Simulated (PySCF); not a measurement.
TaCp2(CN)2, C12H10N2Ta (doublet state).
Bonds: Ta1–C2, Ta1–C3, Ta1–C4, Ta1–C5, Ta1–C6, Ta1–C12, Ta1–C13, Ta1–C14, Ta1–C15, Ta1–C16, Ta1–C22, Ta1–C24, C2–C3, C2–C6, C3–C4, C4–C5, C5–C6, C12–C13, C12–C16, C13–C14, C14–C15, C15–C16, C22–N23, C24–N25. Hydrogens: H7 on C2; H8 on C3; H9 on C4; H10 on C5; H11 on C6; H17 on C12; H18 on C13; H19 on C14; H20 on C15; H21 on C16.

Method used: PBE0-D3(BJ)/def2-SVP geometry optimisation, gas phase, def2 core potentials past Kr in PySCF.

(1) What internal coordinates does the optimisation give?

Answers

(1) 
```json
{"bond": "Ta1–C2", "length (bohr)": "4.466"}
{"bond": "Ta1–C3, Ta1–C14", "length (bohr)": "4.512"}
{"bond": "Ta1–C4", "length (bohr)": "4.608"}
{"bond": "Ta1–C5", "length (bohr)": "4.633"}
{"bond": "Ta1–C6", "length (bohr)": "4.528"}
{"bond": "Ta1–C12, Ta1–C13", "length (bohr)": "4.554"}
{"bond": "Ta1–C15, Ta1–C16", "length (bohr)": "4.575"}
{"bond": "Ta1–C22, Ta1–C24", "length (bohr)": "4.064"}
{"bond": "C2–C3 and 5 like bonds", "length (bohr)": "2.691"}
{"bond": "C2–H7 and 9 like bonds", "length (bohr)": "2.057"}
{"bond": "C4–C5 and 3 like bonds", "length (bohr)": "2.673"}
{"bond": "C22–N23, C24–N25", "length (bohr)": "2.206"}
```

Bonds in one row agree within 0.02 bohr and their mean is given. A selection of angles:
```json
{"angle": "C2–Ta1–C3", "degrees": "34.9"}
{"angle": "C2–Ta1–C4", "degrees": "57.1"}
{"angle": "C2–Ta1–C12", "degrees": "83.7"}
{"angle": "C2–Ta1–C13", "degrees": "114.5"}
{"angle": "C2–Ta1–C14", "degrees": "139.0"}
{"angle": "C2–Ta1–C22", "degrees": "121.5"}
{"angle": "C2–Ta1–C24", "degrees": "125.7"}
{"angle": "C3–Ta1–C4", "degrees": "34.3"}
{"angle": "C3–Ta1–C12", "degrees": "111.3"}
{"angle": "C3–Ta1–C13", "degrees": "145.3"}
{"angle": "C3–Ta1–C14", "degrees": "147.5"}
{"angle": "C3–Ta1–C15", "degrees": "113.1"}
{"angle": "C3–Ta1–C16", "degrees": "95.7"}
{"angle": "C3–Ta1–C22", "degrees": "86.7"}
{"angle": "C3–Ta1–C24", "degrees": "129.0"}
{"angle": "C4–Ta1–C12", "degrees": "140.8"}
{"angle": "C4–Ta1–C13", "degrees": "164.0"}
{"angle": "C4–Ta1–C14", "degrees": "160.2"}
{"angle": "C4–Ta1–C15", "degrees": "137.9"}
{"angle": "C4–Ta1–C16", "degrees": "129.7"}
{"angle": "C4–Ta1–C22", "degrees": "75.7"}
{"angle": "C4–Ta1–C24", "degrees": "95.7"}
{"angle": "C5–Ta1–C12", "degrees": "124.8"}
{"angle": "C5–Ta1–C13", "degrees": "130.8"}
{"angle": "C5–Ta1–C14", "degrees": "155.8"}
{"angle": "C5–Ta1–C15", "degrees": "169.9"}
{"angle": "C5–Ta1–C22", "degrees": "101.0"}
{"angle": "C6–Ta1–C12", "degrees": "91.6"}
{"angle": "C6–Ta1–C13", "degrees": "108.2"}
{"angle": "C6–Ta1–C14", "degrees": "142.7"}
{"angle": "C6–Ta1–C16", "degrees": "109.3"}
{"angle": "C6–Ta1–C22", "degrees": "132.1"}
{"angle": "C6–Ta1–C24", "degrees": "91.1"}
{"angle": "C12–Ta1–C22", "degrees": "133.7"}
{"angle": "C12–Ta1–C24", "degrees": "108.4"}
{"angle": "C13–Ta1–C22", "degrees": "118.5"}
{"angle": "C13–Ta1–C24", "degrees": "78.3"}
{"angle": "C14–Ta1–C22", "degrees": "84.5"}
{"angle": "C14–Ta1–C24", "degrees": "82.0"}
{"angle": "C15–Ta1–C24", "degrees": "115.0"}
{"angle": "C16–Ta1–C22", "degrees": "104.8"}
{"angle": "C22–Ta1–C24", "degrees": "88.2"}
{"angle": "Ta1–C2–C3", "degrees": "73.4"}
{"angle": "Ta1–C2–H7", "degrees": "119.9"}
```

Torsions: C2–Ta1–C4–C3 -38° (synclinal); C2–Ta1–C5–C4 -79° (synclinal); C2–Ta1–C12–C13 -155° (antiperiplanar); C2–Ta1–C13–C12 27° (synperiplanar); C2–Ta1–C14–C13 -56° (synclinal); C2–Ta1–C15–C14 -142° (anticlinal); C2–Ta1–C16–C12 -87° (synclinal). The mirror-image conformer, all signs reversed, is as good.

Ta1 (tantalum bonded to 12 C) has angles from 33.6° to 169.9°. The 12 C–Ta bonds span 2.150 Å (Ta1–C22) to 2.452 Å (Ta1–C5), a spread of 0.302 Å.

Point group: near Cs, missed by 0.31 Å at most; the miss may be what the optimiser left on a soft mode. Whether it is a minimum is left open (no frequencies). ⟨S²⟩ = 0.760 (exact for a doublet: 0.75).

Cost: the PBE0-D3(BJ)/def2-SVP geometry optimisation behind this (25 atoms in its input) needed 40 min on one thread of Arm Neoverse V2, with a peak memory of 2.1 GiB. The host was shared, so the time is rough.
